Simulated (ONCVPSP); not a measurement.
Pseudopotential generation for rhenium: ONCV, Wu-Cohen, scalar-relativistic.

ONCVPSP 4.0.1 input, shortened (lines: element, Z, core and valence counts, functional; n l f; lmax; l rc ep ncon nbas qcut; lloc lpopt rc5 dvloc0; l nproj debl; icmod fcfact rcfact), Wu-Cohen, scalar-relativistic:

```
  Re 75.00   10    3  -118130      upf
    1    0    2.00
    2    0    2.00
    2    1    6.00
    3    0    2.00
    3    1    6.00
    3    2   10.00
    4    0    2.00
    4    1    6.00
    4    2   10.00
    4    3   14.00
    5    0    2.00
    5    1    6.00
    5    2    4.00
    2
    0    1.45    0.00    4    7    9.60
    1    1.90    0.00    4    8    8.60
    2    2.55    0.00    4    8    4.90
    4    5    1.45    1.00
    0    2    3.50
    1    3    3.70
    2    1    2.00
    3    3.50    1.35
```

All-electron outer shells of the reference configuration (Wu-Cohen, scalar-relativistic, ld1.x):

| shell | level (eV) | outermost node (bohr) | outermost maximum (bohr) |
| --- | --- | --- | --- |
| 5p | -76.58 | 0.56 | 1.06 |
| 4f | -72.31 | – | 0.41 |
| 5d | -33.09 | 0.62 | 1.38 |

(1) Does this generation succeed?

Results:

(1) No. ONCVPSP 4.0.1 stopped with "ERROR pspot: first pseudo wave function has node, program will stop": the optimised pseudo-wave of the first projector has a node, so the radial equation cannot be inverted for a potential. It happened in the s channel.

Run time: the ONCVPSP run behind this lasted 0.22 s of wall time on one thread (processor not recorded).
